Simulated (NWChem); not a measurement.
|  | SMILES | formula | geometry optimised at |
|---|---|---|---|
| A | O[Te]O | H2TeO2 | PBE0/def2-SVP |
| B | [NH]=[Ti]([NH2])[F] | TiN2H3F | PBE0/def2-SVP |
| C | [F][In]([SiH3])[SiH3] | InSi2H6F | PBE0/def2-SVP |
| D | [F][V]([OH])(=[S])[OH] | VH2SO2F | PBE0/def2-SVP |

Rank by dipole moment, lowest first, as NWChem gives it at RPBE/def2-SVP; def2 core potentials past Kr. Flexible species stand in one conformer each, which need not be the lowest.

A (0.62 D), B (1.63 D), D (2.03 D), C (2.58 D)
